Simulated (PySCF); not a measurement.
C4F5 (SMILES F[C]1C(F)=C(F)C1(F)F), doublet, at a GFN2-xTB geometry; MN15/6-31G run with PySCF.

Starting point, a job that works:

Here is a job for PySCF.
```python
from pyscf import gto, scf, dft

mol = gto.Mole()
mol.atom = '''
    F    -0.10508476    2.29887463    0.45842030
    C     0.06611296    1.02363900    0.18498420
    C     1.14126835    0.20846871   -0.15352017
    F     2.41947565    0.44195125   -0.32546097
    C     0.36797154   -0.94434736   -0.24337601
    F     0.58664635   -2.21091063   -0.52319859
    C    -0.89285418   -0.16309237    0.12010420
    F    -1.50114293   -0.50648297    1.26906905
    F    -1.85489344   -0.10654426   -0.81762460
'''
mol.basis = '6-31g'
mol.spin = 1
mol.verbose = 4
mol.build()

mf = dft.UKS(mol)
mf.xc = 'mn15'
mf.kernel()
mf.analyze()
```

It converges to -650.72031 Eh.

Edit:
```diff
 mf.xc = 'mn15'
+mf.disp = 'd3-bj'
 mf.kernel()
```

Predict the outcome of the edited job.

The dispersion key is misspelt. The program stops before any SCF cycle: `ValueError: Unknown dispersion version d3-bj.`.

Edit:
```diff
 mf.xc = 'mn15'
+mf.max_cycles = 200
+mf.conv_tol = 1e-2
 mf.kernel()
```

Predict the outcome of the edited job.

mf.max_cycles is no attribute (max_cycle is), and conv_tol is loose. The run ends without an error, but with the wrong result: -650.71909 Eh against -650.72031 Eh for the correct input (0.77 kcal/mol). Signs: <S^2> 0.77 in place of 0.78.

Edit:
```diff
 mf = dft.UKS(mol)
-mf.xc = 'mn15'
+mf0 = mf
+mf = mf0.density_fit(auxbasis='def2-universal-jkfit')
+mf0.xc = 'mn15'
 mf.kernel()
```

Predict the outcome of the edited job.

xc was set on the first object after density_fit() had made a second one. The run ends without an error, but with the wrong result: -646.81390 Eh against -650.72031 Eh for the correct input (3.91 Eh). Signs: functional in use LDA,VWN in place of mn15; <S^2> 0.76 in place of 0.78.

Edit:
```diff
 mf.xc = 'mn15'
+mf.max_cycle = 2
 mf.kernel()
```

What does the program do after this edit?

max_cycle is too small for the SCF. The run doesn't converge: `SCF not converged.`.
